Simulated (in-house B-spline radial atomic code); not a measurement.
Inner levels of astatine as electrons are removed. A shift is the extra binding of the orbital against the neutral atom ([Xe] 4f14 5d10 6s2 6p1/2(2) 6p3/2(3)). The density at the nucleus is averaged over the nuclear charge. Computed with an all-electron radial atomic-structure program (B-spline basis): Dirac-Hartree-Fock, jj configuration that fills j = l - 1/2 first, finite nuclei.

A number in brackets counts the electrons of a j subshell.

| ion | configuration | shift of 4p3/2 (eV) | shift of 2s1/2 (eV) | shift of 1s1/2 (eV) | radius of 4p3/2 (bohr) | radius of 2s1/2 (bohr) | radius of 1s1/2 (bohr) | Σ<r²> (bohr²) | change of density at nucleus (bohr⁻³) |
| --- | --- | --- | --- | --- | --- | --- | --- | --- | --- |
| At | [Xe] 4f14 5d10 6s2 6p1/2(2) 6p3/2(3) | 0 | 0 | 0 | 0.39684 | 0.06356 | 0.015288 | 76.381 | - |
| At+ | [Xe] 4f14 5d10 6s2 6p1/2(2) 6p3/2(2) | 8.7896 | 8.8308 | 8.8389 | 0.39684 | 0.06356 | 0.015288 | 63.653 | 47.62 |
| At2+ | [Xe] 4f14 5d10 6s2 6p1/2(2) 6p3/2(1) | 18.71 | 18.823 | 18.858 | 0.39685 | 0.06356 | 0.015288 | 53.874 | 104.31 |
| At3+ | [Xe] 4f14 5d10 6s2 6p1/2(2) | 29.576 | 29.796 | 29.879 | 0.39686 | 0.06356 | 0.015288 | 45.842 | 168.35 |
| At4+ | [Xe] 4f14 5d10 6s2 6p1/2(1) | ? | ? | ? | ? | ? | ? | ? | ? |
| At5+ | [Xe] 4f14 5d10 6s2 | 55.484 | 55.955 | 56.41 | 0.39682 | 0.06356 | 0.015288 | 34.456 | 234.12 |
| At6+ | [Xe] 4f14 5d10 6s1 | 70.556 | 71.141 | 71.828 | 0.39678 | 0.06356 | 0.015288 | 30.371 | -255.56 |
| At7+ | [Xe] 4f14 5d10 | 86.27 | 87.004 | 87.957 | 0.39673 | 0.06356 | 0.015288 | 26.634 | -811.74 |
| At8+ | [Xe] 4f14 5d3/2(4) 5d5/2(5) | 108.84 | 110.29 | 111.16 | 0.39666 | 0.06356 | 0.015288 | 24.719 | -729.27 |
| At9+ | [Xe] 4f14 5d3/2(4) 5d5/2(4) | 132.25 | 134.54 | 135.33 | 0.39658 | 0.063559 | 0.015288 | 22.947 | -638.27 |
| At10+ | [Xe] 4f14 5d3/2(4) 5d5/2(3) | 156.45 | 159.72 | 160.45 | 0.39648 | 0.063559 | 0.015288 | 21.297 | -539.11 |
| At11+ | [Xe] 4f14 5d3/2(4) 5d5/2(2) | 181.42 | 185.81 | 186.48 | 0.39636 | 0.063559 | 0.015288 | 19.753 | -431.58 |
| At12+ | [Xe] 4f14 5d3/2(4) 5d5/2(1) | 207.11 | 212.79 | 213.4 | 0.39623 | 0.063558 | 0.015288 | 18.302 | -316.08 |
| At13+ | [Xe] 4f14 5d3/2(4) | ? | ? | ? | ? | ? | ? | ? | ? |
| At14+ | [Xe] 4f14 5d3/2(3) | 261.16 | 269.9 | 270.5 | 0.39588 | 0.063557 | 0.015288 | 15.679 | -52.7 |
| At15+ | [Xe] 4f14 5d3/2(2) | 289.48 | 300.02 | 300.66 | 0.39566 | 0.063556 | 0.015288 | 14.489 | 95.25 |
| At16+ | [Xe] 4f14 5d3/2(1) | 318.47 | 330.96 | 331.66 | 0.39543 | 0.063555 | 0.015288 | 13.356 | 250.86 |
| At17+ | [Xe] 4f14 | 348.09 | 362.72 | 363.51 | 0.39517 | 0.063554 | 0.015288 | 12.277 | 414.24 |
| At18+ | [Kr] 4d10 4f14 5s2 5p1/2(2) 5p3/2(3) | 379.64 | 397.2 | 399.11 | 0.3954 | 0.063552 | 0.015288 | 11.376 | 628.85 |
| At19+ | [Kr] 4d10 4f14 5s2 5p1/2(2) 5p3/2(2) | 411.69 | 432.35 | 435.45 | 0.39516 | 0.06355 | 0.015288 | 10.506 | 850.42 |
| At20+ | [Kr] 4d10 4f14 5s2 5p1/2(2) 5p3/2(1) | ? | ? | ? | ? | ? | ? | ? | ? |
| At21+ | [Kr] 4d10 4f14 5s2 5p1/2(2) | 477.23 | 504.66 | 510.35 | 0.39463 | 0.063546 | 0.015288 | 8.8531 | 1313.66 |

Q: Fill in the row of At4+.

A: shift of 4p3/2 (eV): 42.126; shift of 2s1/2 (eV): 42.453; shift of 1s1/2 (eV): 42.701; radius of 4p3/2 (bohr): 0.39684; radius of 2s1/2 (bohr): 0.06356; radius of 1s1/2 (bohr): 0.015288; Σ<r²> (bohr²): 39.764; change of density at nucleus (bohr⁻³): 202.06.

Q: Fill in the row of At13+.

A: shift of 4p3/2 (eV): 233.52; shift of 2s1/2 (eV): 240.64; shift of 1s1/2 (eV): 241.2; radius of 4p3/2 (bohr): 0.39608; radius of 2s1/2 (bohr): 0.063558; radius of 1s1/2 (bohr): 0.015288; Σ<r²> (bohr²): 16.934; change of density at nucleus (bohr⁻³): -192.89.

Q: Fill in the row of At20+.

A: shift of 4p3/2 (eV): 444.22; shift of 2s1/2 (eV): 468.17; shift of 1s1/2 (eV): 472.53; radius of 4p3/2 (bohr): 0.3949; radius of 2s1/2 (bohr): 0.063548; radius of 1s1/2 (bohr): 0.015288; Σ<r²> (bohr²): 9.6658; change of density at nucleus (bohr⁻³): 1078.56.

Run times: 22 timed runs behind this took 0.84 to 2.9 s of wall time each (median 1.4 s), on one thread (processor not recorded).
